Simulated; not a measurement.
Species: Ra52+. Configuration: [Kr].

Method: scalar-relativistic Kohn-Sham, r2SCAN, spin-polarised, spherical densities, finite nucleus; meta-GGA in the generalised Kohn-Sham scheme; Fermi nuclear charge, rms radius 5.7211 fm; computed with a radial shooting solver on a logarithmic mesh with Libxc functionals.

Energy parts (eV):
| part | energy |
|---|---|
| total | -624522.93 |
| kinetic | 729533.61 |
| electron-nucleus | -1462610.21 |
| Hartree | 117383.47 |
| exchange-correlation | -8829.80 |

Orbitals (lengths in bohr, moments of r in powers of bohr; r(90%) holds 90 % of the orbital's charge):
| orbital | occ. | eigenvalue (eV) | <r^4> | r(90%) | <r> |
|---|---|---|---|---|---|
| 1s | 2 | -107034.9 | 2.477e-07 | 0.0269 | 0.01457 |
| 2s | 2 | -21975.13 | 0.00003444 | 0.0953 | 0.06113 |
| 2p | 6 | -18961.39 | 0.00003004 | 0.0920 | 0.05632 |
| 3s | 2 | -7447.331 | 0.001146 | 0.228 | 0.1556 |
| 3p | 6 | -6590.180 | 0.001297 | 0.236 | 0.1581 |
| 3d | 10 | -5819.621 | 0.0009661 | 0.220 | 0.1430 |
| 4s | 2 | -3514.462 | 0.01658 | 0.441 | 0.3120 |
| 4p | 6 | -3195.678 | 0.01982 | 0.462 | 0.3242 |
| 4d | 0 | -2886.941 | 0.02004 | 0.466 | 0.3207 |
| 5s | 0 | -2016.483 | 0.1303 | 0.733 | 0.5275 |

The highest occupied level is 4p at -3195.7 eV. Summed over all electrons, <r^2> = 1.432 bohr^2, which gives a Langevin (diamagnetic) susceptibility term of -1.13 x 10^-6 cm^3/mol. The density falls to 0.001 e/bohr^3 at r = 0.84 bohr. The electron density at the nucleus is 4.851e+06 e/bohr^3 (large components only).

Time and hardware: the calculation behind this took 0.18 s (wall time) on one thread (processor not recorded).
